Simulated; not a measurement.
One composition, many first guesses: C2H9FSi2, drawn as C[C@@H]([SiH3])[SiH2]F. Multiplicity 1 throughout.

Atoms are numbered as in this geometry, which each start damages in one way:

```xyz
14

C      0.2452     1.5196    -0.3240
C      0.0517     0.0185    -0.5241
Si     1.3820    -0.9469     0.3770
Si    -1.6321    -0.5233     0.0982
F     -1.7727    -0.1801     1.7437
H      0.1866     1.7868     0.7534
H      1.2358     1.8320    -0.7181
H     -0.5374     2.0819    -0.8769
H      0.1187    -0.2181    -1.6067
H      1.1827    -2.3862     0.1513
H      1.3087    -0.6605     1.8176
H      2.7029    -0.5515    -0.1334
H     -2.6791     0.1969    -0.6414
H     -1.7929    -1.9691    -0.1168
```
Charge 0, spin multiplicity 1.

Method: B3LYP (VWN5)/def2-TZVP, restricted as run.

```json
[
 {"": "A", "start": "all coordinates scaled by 1.40", "first stationary point": "minimum", "final structure": "same bonds", "point group": "C1", "ΔE (kcal/mol)": "0.0"},
 {"": "B", "start": "bond Si3-H10 stretched by 1.4 A", "first stationary point": "minimum", "final structure": "same bonds", "point group": "C1", "ΔE (kcal/mol)": "0.0"},
 {"": "C", "start": "all coordinates scaled by 1.20", "first stationary point": "minimum", "final structure": "same bonds", "point group": "C1", "ΔE (kcal/mol)": "0.0"},
 {"": "D", "start": "all coordinates scaled by 0.85", "first stationary point": "minimum", "final structure": "same bonds", "point group": "C1", "ΔE (kcal/mol)": "0.0"},
 {"": "E", "start": "H14 moved onto C2", "first stationary point": "minimum of the loosely bound pieces", "final structure": "complex of C2H8Si + FHSi (closest contact Si···H 2.7 Å), CC[SiH3].F[SiH]", "point group": "C1", "ΔE (kcal/mol)": "42.7"},
 {"": "F", "start": "positions of C2 and F5 exchanged", "first stationary point": "very flat minimum", "final structure": "complex of CH3F + H4Si + CH2Si (closest contact Si···F 3.0 Å)", "point group": "C1", "ΔE (kcal/mol)": "201.1"}
]
```

ΔE is the electronic energy of the final structure above the lowest one found. Bonds are judged by distance (1.2 times the sum of covalent radii, 1.32 for bridging hydrogen, 1.5 where pieces are held stiffly; atoms across a flat four-ring of two O, N, S or halogen bridges, and doubly bridged s-block atoms, are not joined). A few starts can't show that the lowest structure is among them.
E, F: Distances between the pieces and their soft modes are only loosely converged.
